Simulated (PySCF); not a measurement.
# The 30-electron isoelectronic series, spin-free X2C

Calculated with PySCF 2.14 from differences of total energies of unrestricted determinants, without spin-orbit coupling. Each ion has its own even-tempered basis scaled to its charge (17s14p7d4f4g for the first); frozen: [Ne]. Ionisation energies in eV, correlation energies of the ion in mhartree.

| ion | configuration | UHF | LDA | PBE | PBE0 | r2SCAN | MP2 (outer shells) | E_corr MP2 | NIST (with spin-orbit, Breit and QED) |
| --- | --- | --- | --- | --- | --- | --- | --- | --- | --- |
| Es⁶⁹⁺ | [Ar] 3d10 4s2 (1S) | 5588.8 | 5600.5 | 5602.6 | 5599.4 | 5593.3 | 5591.7 | -1016.3 | 5600 ± 50 (t) |
| Fm⁷⁰⁺ | [Ar] 3d10 4s2 (1S) | 5756.1 | 5768.0 | 5770.2 | 5767.0 | 5760.8 | 5759.1 | -1018.3 | 5760 ± 60 (t) |
| Md⁷¹⁺ | [Ar] 3d10 4s2 (1S) | 5927.2 | 5939.3 | 5941.6 | 5938.2 | 5932.0 | 5930.2 | -1020.8 | 5930 ± 60 (t) |
| No⁷²⁺ | [Ar] 3d10 4s2 (1S) | 6101.9 | 6114.1 | 6116.5 | 6113.1 | 6106.8 | 6104.9 | -1022.9 | 6110 ± 70 (t) |
| Lr⁷³⁺ | [Ar] 3d10 4s2 (1S) | 6279.9 | 6292.3 | 6294.8 | 6291.3 | 6284.9 | 6282.9 | -1023.7 | 6290 ± 90 (t) |
| Rf⁷⁴⁺ | [Ar] 3d10 4s2 (1S) | 6462.1 | 6474.7 | 6477.3 | 6473.7 | 6467.2 | 6465.0 | -1026.6 | 6470 ± 90 (t) |
| Sg⁷⁶⁺ | [Ar] 3d10 4s2 (1S) | 6837.2 | 6850.1 | 6852.8 | 6849.2 | 6842.6 | 6840.1 | -1029.9 | 6840 ± 110 (t) |
| Bh⁷⁷⁺ | [Ar] 3d10 4s2 (1S) | 7031.3 | 7044.4 | 7047.2 | 7043.5 | 7036.8 | 7034.2 | -1032.5 | 7040 ± 120 (t) |
| Hs⁷⁸⁺ | [Ar] 3d10 4s2 (1S) | 7228.3 | 7241.5 | 7244.4 | 7240.7 | 7233.9 | 7231.2 | -1034.9 | 7230 ± 120 (t) |

Q: Interpolate the row of Db⁷⁵⁺.

A: configuration [Ar] 3d10 4s2 (1S); UHF 6647.5; LDA 6660.2; PBE 6662.9; PBE0 6659.3; r2SCAN 6652.8; MP2 (outer shells) 6650.5; E_corr MP2 -1028.3; NIST (with spin-orbit, Breit and QED) 6650 ± 100 (t).

Each ion has its own basis, which adds noise of up to about 0.1 % along the series.

NIST values marked (s) are semi-empirical, (t) theoretical. Open shells are high-spin determinants of the terms that Hund's rules give.
